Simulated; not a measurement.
U86+, configuration [He] 2s2 2p2. All-electron calculation, scalar-relativistic Kohn-Sham, r2SCAN, spin-polarised, spherical densities, finite nucleus; open shells are filled with parallel spins first (spin-orbit coupling, left out, can overturn this in heavy ions); meta-GGA in the generalised Kohn-Sham scheme; Fermi nuclear charge, rms radius 5.8571 fm. Program: a radial shooting solver on a logarithmic mesh with Libxc functionals.

Normalised radial functions P(r) = r R(r), r in bohr:

r           2s up
0.001523   1.5551
0.001831   1.7209
0.0022     1.8893
0.002666   2.0612
0.003205   2.2128
0.003852   2.3390
0.00463    2.4239
0.005566   2.4473
0.006744   2.3803
0.008106   2.2009
0.009744   1.8815
0.01171    1.3991
0.01419    0.7089
0.01706   -0.1245
0.0205    -1.0902
0.02465   -2.1160
0.02986   -3.1301
0.0359    -3.9044
0.04315   -4.3445
0.05186   -4.3522
0.06284   -3.8869
0.07554   -3.0916
0.0908    -2.1502
0.1091    -1.2797
0.1322    -0.6122
0.159     -0.2417
0.1911    -0.0735

2s up: eigenvalue -31525 eV, 1 radial node at r = 0.0166 bohr, <r> = 0.0557 bohr, 90 % of the charge inside 0.0867 bohr.

Run time: the calculation behind this took 0.06 s of wall time on one thread (processor not recorded).
